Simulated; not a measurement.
Species: the terbium ion Tb18+. Configuration: [Kr] 4d10 4f1 (the NIST ground configuration). Calculated with a radial shooting solver on a logarithmic mesh with Libxc functionals: scalar-relativistic Kohn-Sham, exchange-only LDA, spin-polarised, spherical densities, point nucleus; open shells are filled with parallel spins first (spin-orbit coupling, left out, can overturn this in heavy ions).

Normalised radial functions P(r) = r R(r), r in bohr:

r	4s down
0.0007715	0.0924
0.0009887	0.1132
0.001267	0.1380
0.001637	0.1683
0.002097	0.2023
0.002688	0.2408
0.003444	0.2828
0.004413	0.3262
0.005701	0.3685
0.007306	0.4007
0.009362	0.4149
0.012	0.3987
0.01537	0.3374
0.01986	0.2123
0.02545	0.0249
0.03261	-0.2151
0.04179	-0.4634
0.05398	-0.6404
0.06917	-0.6227
0.08864	-0.3341
0.1136	0.1965
0.1456	0.7538
0.188	0.9729
0.241	0.5503
0.3088	-0.3952
0.3957	-1.3214
0.5071	-1.6476
0.655	-1.2670
0.8394	-0.6452
1.076	-0.2090
1.378	-0.0394
1.766	-0.0038

4s down: eigenvalue -796.35 eV, 3 radial nodes at r = 0.0262, 0.104, 0.281 bohr, <r> = 0.525 bohr, 90 % of the charge inside 0.749 bohr.

Cost: the run behind this took 0.19 s of wall time on one thread (processor not recorded).
